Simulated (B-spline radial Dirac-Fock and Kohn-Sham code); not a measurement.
# Ionisation cross sections of Ar⁺ by electron impact

System: argon as Ar⁺, [Ne] 3s2 3p5.

Level of theory: the relativistic binary-encounter-Bethe (RBEB) model with Dirac-Fock orbital kinetic energies; direct ionisation only; a radial finite-basis atomic code. For shells bound by less than 100 eV the term U + B of the denominator is divided by n when n is 3 or more, and by 2 for n = 1, 2 in singly charged ions. Excitation-autoionisation and multiple ionisation are left out; it is a semi-empirical estimate, least reliable for totals near the maximum.

Orbital inputs (open shells are filled statistically over j, and the NIST value is set on the highest orbital of the configuration average):

```
subshell     N  B (eV)                                  source of B  U (eV)
      1s     2  3255.8                                Dirac-Fock −ε  4247.0
      2s     2   351.7                                Dirac-Fock −ε   694.5
   2p1/2     2   276.0                                Dirac-Fock −ε   660.3
   2p3/2     4   273.7                                Dirac-Fock −ε   651.1
      3s     2   46.83                                Dirac-Fock −ε   111.3
   3p1/2  1.67   27.85  NIST ionisation energy + computed splitting   89.34
   3p3/2  3.33   27.63                       NIST ionisation energy   88.30
```

```
T (eV)  total (b)  K shell (b)  L shell (b)  M shell (b)
    30   7.56e+06            –            –     7.56e+06
    40   3.77e+07            –            –     3.77e+07
    50   5.93e+07            –            –     5.93e+07
    70   8.55e+07            –            –     8.55e+07
   100   9.85e+07            –            –     9.85e+07
   150   9.81e+07            –            –     9.81e+07
   200   9.13e+07            –            –     9.13e+07
   300   7.74e+07            –        57700     7.74e+07
   500   5.88e+07            –       504000     5.83e+07
  1000   3.74e+07            –       923000     3.65e+07
  2000   2.25e+07            –       950000     2.15e+07
  3000   1.64e+07            –       847000     1.56e+07
  5000   1.09e+07          964       671000     1.02e+07
 10000   6.19e+06         2060       442000     5.75e+06
 15000   4.44e+06         2220       335000     4.10e+06
 20000   3.50e+06         2180       273000     3.23e+06
 30000   2.52e+06         1970       203000     2.32e+06
 50000   1.69e+06         1610       140000     1.55e+06
100000   1.02e+06         1160        87600       935000
200000     676000          858        59200       616000
300000     562000          747        49700       511000
 1e+06     431000          640        39200       392000
```

On this grid the total peaks at 100 eV with 0.985 × 10⁻¹⁶ cm², about 3.6 times the lowest threshold.
